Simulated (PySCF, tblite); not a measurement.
Parent: `[CH3:1][CH:2]([CH3:3])[N:4]1[NH:5][CH2:6][CH2:7][C@H:8]1[CH3:9]` with C1–C2–N4–N5 -167°, C2–N4–N5–C6 -99°, N4–N5–C6–C7 -37°, N5–C6–C7–C8 31°, C6–C7–C8–C9 -135°, C7H16N2.

Computed geometry: GFN2-xTB, gas phase. One conformer each, not checked by frequencies here.

| coordinate of the parent | value |
| --- | --- |
| C1–C2 | 1.528 Å |
| C2–C3 | 1.526 Å |
| C2–N4 | 1.462 Å |
| N4–N5 | 1.425 Å |
| N5–C6 | 1.457 Å |
| C6–C7 | 1.533 Å |
| C7–C8 | 1.544 Å |
| C8–C9 | 1.526 Å |
| N4–C8 | 1.476 Å |
| C1–C2–C3 | 109.4° |
| C1–C2–N4 | 109.1° |
| C3–C2–N4 | 109.3° |
| C2–N4–N5 | 111.7° |
| C2–N4–C8 | 114.5° |
| N5–N4–C8 | 108.2° |
| N4–N5–C6 | 106.5° |
| N5–C6–C7 | 104.1° |
| C6–C7–C8 | 102.3° |
| C7–C8–C9 | 112.5° |
| N4–C8–C7 | 106.1° |
| N4–C8–C9 | 110.0° |

**Question.** How does the shared frame change in `[CH3:1][C@H:2]1[CH2:3][CH2:4][NH:5][N:6]1[SiH:7]([CH3:8])[CH3:9]` with N5–N6–Si7–C8 -85°, C1–C2–C3–C4 121°, C2–C3–C4–N5 -22°, C3–C4–N5–N6 36°, C4–N5–N6–Si7 112°, C6H16N2Si? Atoms pair as N4 = N6, N5 = N5, C6 = C4, C7 = C3, C8 = C2, C9 = C1 (parent first).

**Answer.** 
```csv
parent,relative,value in the relative,change
N4–N5,N6–N5,1.420 Å,-0.005
N5–C6,N5–C4,1.455 Å,-0.002
C6–C7,C4–C3,1.541 Å,+0.008
C7–C8,C3–C2,1.545 Å,+0.001
C8–C9,C2–C1,1.528 Å,+0.002
N4–C8,N6–C2,1.460 Å,-0.016
N5–N4–C8,N5–N6–C2,108.8°,+0.6
N4–N5–C6,N6–N5–C4,104.2°,-2.3
N5–C6–C7,N5–C4–C3,105.2°,+1.1
C6–C7–C8,C4–C3–C2,103.1°,+0.8
C7–C8–C9,C3–C2–C1,112.4°,-0.1
N4–C8–C7,N6–C2–C3,104.8°,-1.3
N4–C8–C9,N6–C2–C1,110.4°,+0.4
```

Of the parent's bonds, N4–C8 changes most (-0.016 Å). Bonds of the relative outside the shared frame: N6–Si7 1.729, Si7–C8 1.911, Si7–C9 1.892 Å. Point group C1 → C1.

**Question.** How does the shared frame change in `[CH3:1][C@H:2]1[CH2:3][CH2:4][NH:5][N:6]1[CH:7]1[CH2:8][CH2:9][CH2:10]1` with N5–N6–C7–C8 61°, C1–C2–C3–C4 121°, C2–C3–C4–N5 -20°, C3–C4–N5–N6 33°, C4–N5–N6–C7 92°, C8H16N2? Atoms pair as N4 = N6, N5 = N5, C6 = C4, C7 = C3, C8 = C2, C9 = C1 (parent first).

**Answer.** 
| parent | relative | value in the relative | change |
| --- | --- | --- | --- |
| N4–N5 | N6–N5 | 1.422 Å | -0.003 |
| N5–C6 | N5–C4 | 1.460 Å | +0.003 |
| C6–C7 | C4–C3 | 1.540 Å | +0.007 |
| C7–C8 | C3–C2 | 1.548 Å | +0.004 |
| C8–C9 | C2–C1 | 1.526 Å | 0.000 |
| N4–C8 | N6–C2 | 1.473 Å | -0.003 |
| N5–N4–C8 | N5–N6–C2 | 107.7° | -0.5 |
| N4–N5–C6 | N6–N5–C4 | 106.5° | 0.0 |
| N5–C6–C7 | N5–C4–C3 | 105.3° | +1.2 |
| C6–C7–C8 | C4–C3–C2 | 103.2° | +0.9 |
| C7–C8–C9 | C3–C2–C1 | 112.2° | -0.3 |
| N4–C8–C7 | N6–C2–C3 | 106.0° | -0.1 |
| N4–C8–C9 | N6–C2–C1 | 109.5° | -0.5 |

Of the parent's bonds, C6–C7 changes most (+0.007 Å). Bonds of the relative outside the shared frame: N6–C7 1.448, C7–C8 1.537, C8–C9 1.536, C9–C10 1.535, C7–C10 1.539 Å. Point group C1 → C1.

**Question.** How does the shared frame change in `[CH3:1][C@@H:2]1[CH2:3][CH2:4][NH:5][NH:6]1` with C1–C2–C3–C4 -128°, C2–C3–C4–N5 -15°, C3–C4–N5–N6 31°, C4–N5–N6–C2 -36°, C4H10N2? Atoms pair as N4 = N6, N5 = N5, C6 = C4, C7 = C3, C8 = C2, C9 = C1 (parent first).

**Answer.** 
| parent | relative | value in the relative | change |
| --- | --- | --- | --- |
| N4–N5 | N6–N5 | 1.419 Å | -0.006 |
| N5–C6 | N5–C4 | 1.464 Å | +0.007 |
| C6–C7 | C4–C3 | 1.543 Å | +0.010 |
| C7–C8 | C3–C2 | 1.551 Å | +0.007 |
| C8–C9 | C2–C1 | 1.519 Å | -0.007 |
| N4–C8 | N6–C2 | 1.472 Å | -0.004 |
| N5–N4–C8 | N5–N6–C2 | 107.3° | -0.9 |
| N4–N5–C6 | N6–N5–C4 | 106.2° | -0.3 |
| N5–C6–C7 | N5–C4–C3 | 105.8° | +1.7 |
| C6–C7–C8 | C4–C3–C2 | 103.1° | +0.8 |
| C7–C8–C9 | C3–C2–C1 | 113.8° | +1.3 |
| N4–C8–C7 | N6–C2–C3 | 105.7° | -0.4 |
| N4–C8–C9 | N6–C2–C1 | 111.7° | +1.7 |

Of the parent's bonds, C6–C7 changes most (+0.010 Å). Point group C1 → C1.

**Question.** How does the shared frame change in `[CH3:1][CH:2]([CH3:3])[N:4]1[CH2:5][CH2:6][CH2:7][NH:8]1` with C1–C2–N4–C5 -170°, C2–N4–C5–C6 -103°, N4–C5–C6–C7 -12°, C5–C6–C7–N8 -6°, C6–C7–N8–N4 22°, C6H14N2? Atoms pair as C1 = C3, C2 = C2, C3 = C1, N4 = N4, N5 = N8, C6 = C7, C7 = C6, C8 = C5 (parent first).

**Answer.** 
```csv
parent,relative,value in the relative,change
C1–C2,C3–C2,1.533 Å,+0.005
C2–C3,C2–C1,1.527 Å,+0.001
C2–N4,C2–N4,1.458 Å,-0.004
N4–N5,N4–N8,1.420 Å,-0.005
N5–C6,N8–C7,1.466 Å,+0.009
C6–C7,C7–C6,1.543 Å,+0.010
C7–C8,C6–C5,1.543 Å,-0.001
N4–C8,N4–C5,1.459 Å,-0.017
C1–C2–C3,C3–C2–C1,110.2°,+0.8
C1–C2–N4,C3–C2–N4,115.9°,+6.8
C3–C2–N4,C1–C2–N4,107.7°,-1.6
C2–N4–N5,C2–N4–N8,113.5°,+1.8
C2–N4–C8,C2–N4–C5,117.0°,+2.5
N5–N4–C8,N8–N4–C5,107.1°,-1.1
N4–N5–C6,N4–N8–C7,108.3°,+1.8
N5–C6–C7,N8–C7–C6,106.5°,+2.4
C6–C7–C8,C7–C6–C5,103.1°,+0.8
N4–C8–C7,N4–C5–C6,106.9°,+0.8
```

Of the parent's bonds, N4–C8 changes most (-0.017 Å). Point group C1 → C1.

**Question.** How does the shared frame change in `[CH3:1][C@H:2]1[CH2:3][CH2:4][NH:5][N:6]1[CH:7]1[CH2:8][CH2:9]1` with N5–N6–C7–C8 69°, C1–C2–C3–C4 128°, C2–C3–C4–N5 18°, C3–C4–N5–N6 -38°, C4–N5–N6–C7 172°, C7H14N2? Atoms pair as N4 = N6, N5 = N5, C6 = C4, C7 = C3, C8 = C2, C9 = C1 (parent first).

**Answer.** 
```csv
parent,relative,value in the relative,change
N4–N5,N6–N5,1.427 Å,+0.002
N5–C6,N5–C4,1.452 Å,-0.005
C6–C7,C4–C3,1.545 Å,+0.012
C7–C8,C3–C2,1.540 Å,-0.004
C8–C9,C2–C1,1.521 Å,-0.005
N4–C8,N6–C2,1.470 Å,-0.006
N5–N4–C8,N5–N6–C2,107.2°,-1.0
N4–N5–C6,N6–N5–C4,102.2°,-4.3
N5–C6–C7,N5–C4–C3,105.7°,+1.6
C6–C7–C8,C4–C3–C2,103.1°,+0.8
C7–C8–C9,C3–C2–C1,113.6°,+1.1
N4–C8–C7,N6–C2–C3,103.3°,-2.8
N4–C8–C9,N6–C2–C1,110.6°,+0.6
```

Of the parent's bonds, C6–C7 changes most (+0.012 Å). Bonds of the relative outside the shared frame: N6–C7 1.423, C7–C8 1.498, C8–C9 1.496, C7–C9 1.500 Å. Point group C1 → C1.

Cost: 3 of the runs behind this (inputs of 22 to 26 atoms) took 1.2 to 38 s of wall time each, on one thread of AMD EPYC 7B13 or Arm Neoverse V2 (where recorded). Some hosts were shared, so the times are rough.
